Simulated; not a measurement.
Problem. Coulomb parameter of the 5f shell of neutral plutonium in the model configuration [Rn] 5f5 7s2 7p1, as a second difference U = [E(n + 0.5) + E(n - 0.5) - 2 E(n)] / (0.5)^2 with all orbitals relaxed. "Bare": the charge of the atom changes with n. "Screened": the 7p shell takes up the change at fixed total charge, which measures U(5f,5f) + U(7p,7p) - 2 U(5f,7p). All-electron calculation, scalar-relativistic Kohn-Sham, PBE, spin-unpolarised, spherical densities, finite nucleus; Fermi nuclear charge, rms radius 5.8948 fm. Program: a radial shooting solver on a logarithmic mesh with Libxc functionals. Estimate both.

Solution. U(bare) = 10.473 eV, U(screened by 7p) = 5.191 eV, against the Slater integral F0(5f,5f) = 18.861 eV with frozen orbitals. The step up makes a negative ion, whose loosely bound charge lowers the bare value.

Cost: 5 timed runs behind this needed 0.19 to 0.21 s of wall time each (median 0.2 s), on one thread (processor not recorded).
